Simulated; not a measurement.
Input (CCSD(T)/6-31G):

Input:
```yaml
crystal:
  periodic: [false, false, false]
  atoms:
    - {symbol: C, position_ang: [-2.52971093, 0.05714897, -0.39430108]}
    - {symbol: C, position_ang: [-1.33455279, -0.62405913, 0.26435911]}
    - {symbol: C, position_ang: [-0.01600221, -0.01635351, 0.03044103]}
    - {symbol: O, position_ang: [-0.00418030, 1.19155242, -0.37852481]}
    - {symbol: C, position_ang: [1.24785494, -0.74800677, 0.25943247]}
    - {symbol: C, position_ang: [2.52233321, 0.08806350, 0.24169161]}
    - {symbol: H, position_ang: [-2.63704868, 1.08833915, -0.06303740]}
    - {symbol: H, position_ang: [-2.43609655, 0.04944614, -1.47989648]}
    - {symbol: H, position_ang: [-3.43660476, -0.48184017, -0.12816194]}
    - {symbol: H, position_ang: [-1.43489300, -0.61069924, 1.36369638]}
    - {symbol: H, position_ang: [-1.25954720, -1.68842051, 0.02161593]}
    - {symbol: H, position_ang: [1.13171233, -1.31513339, 1.18893125]}
    - {symbol: H, position_ang: [1.26856386, -1.52299558, -0.52170699]}
    - {symbol: H, position_ang: [3.38177233, -0.55646580, 0.41545845]}
    - {symbol: H, position_ang: [2.52369684, 0.84527644, 1.02813173]}
    - {symbol: H, position_ang: [2.69267191, 0.56600518, -0.72741104]}
    - {symbol: H, position_ang: [0.89968193, 1.55331009, -0.47916017]}
basis:
  gaussian:
    orbitals: 6-31G
total_charge: 1
magnetization: {spin_polarized: false}
correlation: {method: ccsd_t, electrons: outside_noble_gas}
```

Output:

```
Functional definition: HF
integrals: 0.08 GiB planned
1062 factors; integrals over basis functions are off by at most 1.9e-4 eV
0.34 GiB of device memory are held for the factors and their scratch space
mean field: 0.30 GiB planned
mean field evaluation 1: about -7349.3075 eV, gradient 4.2e1 eV
mean field evaluation 2: about -7349.3062 eV, gradient 4.2e1 eV
mean field evaluation 4: about -7353.6048 eV, gradient 4.7e0 eV
mean field evaluation 8: about -7353.6663 eV, gradient 6.7e-4 eV
mean field evaluation 16: about -7353.6698 eV, gradient 2.5e-1 eV
mean field -7353.66634730 eV, -270.2422537693 hartree, gradient 7.4e-6 eV, S^2 0.000000; 0 other end points of the search recorded, 0 dependent functions left out
6 core orbitals not correlated
reference -7353.66634730 eV, -270.2422537693 hartree; 18, 18 occupied and 52, 52 virtual orbitals, 1062 factors
second order -15.35773664 eV of doubles, -0.00000000 eV of singles
coupled cluster: 0.67 GiB planned
cycle   1  -16.26312784 eV  change   -9.1e-1 eV  update   1.1e-1
cycle   2  -16.83691054 eV  change   -5.7e-1 eV  update   3.5e-2
cycle   3  -17.01491949 eV  change   -1.8e-1 eV  update   1.9e-2
cycle   4  -17.01846055 eV  change   -3.5e-3 eV  update   5.1e-3
cycle   5  -17.01652152 eV  change    1.9e-3 eV  update   1.9e-3
cycle   6  -17.01571828 eV  change    8.0e-4 eV  update   6.4e-4
cycle   7  -17.01534401 eV  change    3.7e-4 eV  update   2.2e-4
cycle   8  -17.01537734 eV  change   -3.3e-5 eV  update   7.5e-5
cycle   9  -17.01541335 eV  change   -3.6e-5 eV  update   2.4e-5
perturbative correction -0.43714421 eV, -0.0160647534 hartree
Total energy: -7371.11890486 eV, -270.8836234298 hartree
```

It need not be the lowest isomer of its formula.
